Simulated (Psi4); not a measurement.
Intermolecular potential of ClF ··· H2Se (SMILES FCl and [SeH2]), singlet. Monomers: optimised at B3LYP-D3(BJ) (def2-TZVP), held rigid. Orientation: lowest of the rigid-body minima from ten starts at GFN2-xTB (searched outside a hard wall at short contacts). Only R, the distance of the centres of mass, is varied, so the lowest point isn't the relaxed dimer. The shortest distances reach bonding range, where SAPT0 and rigid monomers are unreliable.

- PBE/def2-TZVP, counterpoise-corrected (Psi4)
- PBE-D3(BJ)/def2-TZVP, counterpoise-corrected (Psi4)
- wB97M-V/def2-TZVP, counterpoise-corrected (Psi4)

Interaction energies in kcal/mol; the last columns give the difference from wB97M-V:

```tsv
R / Å	PBE/def2-TZVP	PBE-D3(BJ)/def2-TZVP	wB97M-V/def2-TZVP	PBE/def2-TZVP − wB97M-V/def2-TZVP	PBE-D3(BJ)/def2-TZVP − wB97M-V/def2-TZVP
3.16	-5.33	-6.36	0.54	-5.87	-6.91
3.36	-6.11	-7.08	-2.05	-4.06	-5.02
3.57	-5.52	-6.41	-2.86	-2.66	-3.55
3.86	-4.08	-4.86	-2.64	-1.44	-2.21
4.12	-2.90	-3.56	-2.08	-0.82	-1.48
4.68	-1.27	-1.69	-1.08	-0.19	-0.61
5.40	-0.44	-0.64	-0.48	0.04	-0.16
6.32	-0.14	-0.22	-0.20	0.06	-0.02
7.63	-0.05	-0.07	-0.08	0.02	0.00
```

PBE/def2-TZVP is furthest from wB97M-V/def2-TZVP at 3.16 (-5.87 kcal/mol, below); its mean absolute difference over the points is 1.68 kcal/mol.

PBE-D3(BJ)/def2-TZVP is furthest from wB97M-V/def2-TZVP at 3.16 (-6.91 kcal/mol, below); its mean absolute difference over the points is 2.22 kcal/mol.
